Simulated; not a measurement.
Consider the substitution at a C–C bond: `C=C([SiH3])C=S` + `SS` → `C=C([SiH3])SS` + `C=S`.

Computed with an electronic-structure code on PBE0-D4/def2-TZVP structures; ΔE is electronic, products minus reactants. CBS: MP2 limit from def2 TZ/QZ plus the TZ coupled-cluster correction, frozen cores. This one scheme is used for every species. DFT in def2-TZVPP. Each species was taken in one conformer, which may not be the lowest.

Problem. Is it downhill or uphill in electronic energy at CCSD(T)/CBS, and by how much? (Best estimate.)

Solution. The program gave: Uphill: ΔE = +0.16 eV.

Problem. What do these levels give: r2SCAN-D4, r2SCAN, HF/def2-TZVPP, SCS-MP2/def2-TZVPP, CCSD/def2-TZVPP, CCSD(T)/def2-TZVPP? (Estimate.)

Solution. The calculation gave: r2SCAN-D4 0.20, r2SCAN 0.21, HF/def2-TZVPP 0.30, SCS-MP2/def2-TZVPP 0.17, CCSD/def2-TZVPP 0.19, CCSD(T)/def2-TZVPP 0.18 eV.

Largest T1 diagnostic among the species: 0.016.

The D4 term adds −0.06 eV with B3LYP and −0.03 eV with PBE0; it sums over pairs of atoms, weighted by their polarisabilities, and B3LYP, whose exchange is more repulsive, gets the larger term. In def2-TZVPP, CCSD(T) changes the Hartree–Fock value by −0.13 eV (the triples alone add −0.02 eV) and MP2 changes it by −0.14 eV.

B3LYP here is the variant with VWN-RPA as its local correlation; programs differ in this.

Wall times of runs on species here (4 to 11 atoms): PBE0-D4/def2-TZVPP single point (4 runs), 0.6 to 4.4 s each; r2SCAN-D4/def2-TZVPP single point (4 runs), 1.4 to 6.5 s each; PBE0-D4/def2-TZVP relaxation (4 runs), 3.9 to 81 s each; CCSD(T)/def2-TZVPP single point (4 runs), 1.8 s to 3.1 min each. They ran on 2 to 4 threads of Arm Neoverse V1 or Arm Neoverse V2. The hosts were shared with other jobs. The program was a development build.
